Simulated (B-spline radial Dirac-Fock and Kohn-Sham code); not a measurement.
Kohn-Sham estimates against Dirac-Fock for the levels of Cf³²⁺

System: Cf³²⁺, [Kr] 4d10 4f14 5s2 5p4.

The density-functional columns are spherical, spin-unpolarised Dirac-Kohn-Sham results without Breit or QED terms: −ε is minus the orbital energy of the initial state and ΔSCF the difference of two total energies. The reference in the last column comes from Dirac-Fock energy differences between relaxed states, corrected for Breit and QED terms. All numbers are from a B-spline atomic structure program, in eV; a selection of levels is shown. The Kohn-Sham columns are given as differences from the reference. For the 1s level of heavy atoms much of the gap between ΔSCF and the reference is the Breit and QED part, -922.0 eV here; for other levels the error of the functional can be larger.

```
level  LDA −ε − DF  LDA ΔSCF − DF  Dirac-Fock
    K        +50.7         +926.1    135938.0
   L1       -200.6          -16.7     27015.0
   L2       -113.9         +124.7     26105.0
   L3       -171.9           +8.9     20900.5
   M1       -138.5          -72.3      7742.6
   M2       -110.3          -39.0      7330.1
   M3       -113.7          -52.1      6097.4
   M4        -87.8          -15.8      5461.9
   M5        -91.6          -22.8      5223.9
   N1        -84.9          -49.3      2759.5
   N2        -72.2          -36.4      2568.3
   N4        -54.5          -21.2      1927.3
   N5        -54.4          -21.9      1865.4
   N6        -34.5           -0.2      1472.3
   N7        -35.1           -1.2      1455.6
   O1        -19.3           +1.4      1267.7
 O2,3        -14.3           +4.8      1112.9
```

Values without a named source are computed, but for edge energies of neutral atoms, which are taken from tables.
